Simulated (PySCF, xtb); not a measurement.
3-(3-methylthiophen-2-yl)pyridine (C₁₀H₉NS), SMILES Cc1ccsc1-c1cccnc1.

GFN2-xTB run with xtb at its own geometry gives an orbital gap of 2.76 eV and a dipole moment of 1.83 D.

Coordinates come from a PBE0-D3(BJ)/def2-SVP optimisation. One conformer was computed; it need not be the lowest.

Problem. What does PBE/def2-SVP run with PySCF give? (The exact figures need the calculation; the answer reports its results.)

Solution. gap 3.43 eV (levels -5.39 and -1.96 eV), dipole 1.88 D.
